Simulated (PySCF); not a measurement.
Species: C2H6AlN.
Cartesian coordinates in Å at the PBE0-D3(BJ)/def2-SVP level; atoms count from 1:
```
atom  x, y, z in Å
C1     2.212   -0.116   -0.053
C2     0.782   -0.053    0.147
N3    -0.358   -0.003    0.305
Al4   -2.370    0.114    0.597
H5     2.642    0.894    0.011
H6     2.431   -0.543   -1.042
H7     2.667   -0.751    0.721
H8    -2.871   -0.541   -0.778
H9    -2.505    1.705    0.752
H10   -2.488   -0.773    1.928
```

Theory: TDDFT B3LYP/def2-SVPD, vertical, gas phase, core orbitals frozen in the response (PySCF).

Transition dipole moments from the ground state, in atomic units and in the frame of the coordinates above (overall signs are arbitrary), for the states with f of 0.002 or more among the lowest 10:

```json
{"state": "S2", "E (eV)": "4.964", "μx": "-0.040", "μy": "-0.018", "μz": "-0.239"}
{"state": "S3", "E (eV)": "4.966", "μx": "-0.010", "μy": "-0.252", "μz": "0.021"}
{"state": "S4", "E (eV)": "5.287", "μx": "-1.281", "μy": "0.076", "μz": "0.188"}
{"state": "S5", "E (eV)": "5.700", "μx": "-0.032", "μy": "-0.198", "μz": "-0.054"}
{"state": "S6", "E (eV)": "5.703", "μx": "0.030", "μy": "-0.057", "μz": "0.198"}
{"state": "S7", "E (eV)": "6.832", "μx": "0.041", "μy": "0.141", "μz": "0.215"}
{"state": "S8", "E (eV)": "6.834", "μx": "-0.006", "μy": "0.223", "μz": "-0.139"}
{"state": "S9", "E (eV)": "7.139", "μx": "0.100", "μy": "0.484", "μz": "0.457"}
{"state": "S10", "E (eV)": "7.141", "μx": "0.042", "μy": "-0.461", "μz": "0.488"}
```

Question: What oscillator strength does each state have?

Answer: f = (2/3) ΔE |μ|² with ΔE in hartree (27.2114 eV).

```csv
state,|μ|² (au),|μ| (D),f
S2,0.059,0.62,0.007
S3,0.064,0.64,0.008
S4,1.682,3.30,0.218
S5,0.043,0.53,0.006
S6,0.043,0.53,0.006
S7,0.068,0.66,0.011
S8,0.069,0.67,0.012
S9,0.453,1.71,0.079
S10,0.452,1.71,0.079
```

Question: What peak molar absorption coefficient would the strongest computed level give as a lone Gaussian band 0.3 eV wide at half height?

Answer: ε(max) = 2.175×10⁸ f / FWHM, with the width in cm⁻¹. S4: 2.175×10⁸ × 0.2178 / 2420 ≈ 20000 L mol⁻¹ cm⁻¹.

S2/S3, S5/S6, S7/S8 and S9/S10 coincide within about 0.01 eV; within a degenerate level the directions of the single components are arbitrary.

The vertical ionisation energy (ΔSCF) is 9.48 eV, 2.33 eV above S10.

Run time: the TDDFT B3LYP/def2-SVPD run behind this (10 atoms in its input) needed 12 s of wall time on one thread of Intel Xeon 6975P-C, with a peak memory of 0.55 GiB. The host was shared, so the time is rough.
